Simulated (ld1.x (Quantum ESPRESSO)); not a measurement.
# Configuration tests for Ti (Z = 22) (TM)

ld1.x (Quantum ESPRESSO) 7.5 input, shortened:

```
&input
   title='Ti', zed=22., rel=1, dft='PBE', iswitch=3,
   config='[Ar] 3d2.5 4s1.5 4p0'
 /
 &inputp
   pseudotype=2, tm=.true., lloc=0,
   nlcc=.true., new_core_ps=.true., rcore=0.80
 /
3
3P  2  1   6.00   0.00  0.95  0.95  0.0
3D  3  2   2.50   0.00  1.85  1.85  0.0
3S  1  0   2.00   0.00  1.50  1.50  0.0
 &test
   configts(1)='3s2 3p6 3d2.5 4s1.5 4p0'
 /
```

Occupied shells without a wave of their own: 4s. They enter only through the test configuration that unscreens the potential, and ld1.x also counts them in the model core charge.

Energies are relative to the spin-unpolarised reference configuration 3s2 3p6 3d2.5 4s1.5 4p0; without spin polarisation the order of configurations can differ from experiment.

ld1.x takes every shell without a wave as core, so the model core holds the 4s electrons as well and exchange and correlation see them twice. This cancels in the reference configuration, but the file is broken for other ones, and its errors say nothing about a proper core correction.

```
valence configuration  charge  ΔE all-electron (eV)  error AE − PS (meV)
  3s2 3p6 3d2 4s2 4p0       0                -0.353                 +211
  3s2 3p6 3d2 4s1 4p0      +1                 6.994                 -364
  3s2 3p6 3d2 4s0 4p0      +2                20.566                -1572
  3s2 3p6 3d2 4s0 4p2       0                 5.935                 -637
  3s2 3p6 3d1 4s2 4p1       0                 4.319                 +510
  3s2 3p6 3d3 4s0 4p0      +1                 7.042                 -869
  3s2 3p6 3d0 4s0 4p0      +4                90.800                -2595
```

The potential misses its own reference levels by up to 0.4 eV.

The run behind this took 3.9 s of wall time on one thread (processor not recorded).
